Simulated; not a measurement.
Total energies of InMe2(OiPr) (C₅H₁₃InO) from the program at PBE-D4/def2-SVP, gas phase (1 Eh = 27.2114 eV = 2625.5 kJ/mol). The reference geometry is relaxed at PBE-D4/def2-SVP.

```tsv
atom	x (Å)	y (Å)	z (Å)
In1	0.804	0.787	1.239
C2	1.056	2.906	1.606
H3	0.804	3.446	0.674
H4	2.098	3.132	1.903
H5	0.376	3.231	2.417
C6	1.170	-1.135	2.191
H7	1.677	-1.010	3.166
H8	1.801	-1.751	1.521
H9	0.203	-1.654	2.340
O10	-0.024	0.587	-0.627
C11	-0.440	-0.654	-1.159
C12	-0.303	-0.596	-2.684
C13	-1.879	-0.967	-0.731
H14	0.209	-1.495	-0.793
H15	-0.940	0.219	-3.087
H16	-0.605	-1.551	-3.162
H17	0.745	-0.376	-2.966
H18	-1.951	-1.044	0.375
H19	-2.556	-0.151	-1.059
H20	-2.244	-1.923	-1.163
```

| state | geometry | energy (Eh) |
| --- | --- | --- |
| charge 0 singlet | reference | -463.15915 |
| charge -1 doublet | reference | -463.13492 |
| free In atom (doublet) | – | -190.11196 |
| free C atom (triplet) | – | -37.75124 |
| free H atom (doublet) | – | -0.49863 |
| free O atom (triplet) | – | -74.91467 |

In the def2 sets In takes a core potential; there is no spin–orbit coupling.

Task: Work out the vertical electron affinity, to the doublet.

Result: E(charge 0 singlet) − E(charge -1 doublet) = -463.15915 − (-463.13492) = -0.02423 Eh = -0.66 eV; negative, so the extra electron isn't bound. The basis lacks diffuse functions, which makes affinities too small.

Task: What is the binding energy per atom against free atoms?

Result: Atoms: 1 × (-190.11196) + 5 × (-37.75124) + 13 × (-0.49863) + 1 × (-74.91467) = -460.26502 Eh. Binding: -460.26502 − (-463.15915) = 2.89413 Eh = 78.75 eV, or 3.94 eV for each of 20 atoms (no zero-point energy, no counterpoise term).

At PBE-D4/def2-SVP the highest occupied level of the charge -1 doublet lies above zero (up to 2.90 eV). By energy differences it is unbound by 0.66 eV (vertical, against the charge 0 singlet, at PBE-D4/def2-SVP) and held by the finite basis.

Timing: of two timed runs behind this (PBE-D4/def2-SVP single point; inputs of 20 atoms), the shorter took 2 s of wall time and the longer 4.1 s, on 4 threads of Arm Neoverse V2. Launch command: `dft run in.yaml --threads 4 --pin off --events-out ev --progress --plain --max-ram 4787MiB`. The hosts were shared with other jobs. The program was a development build.
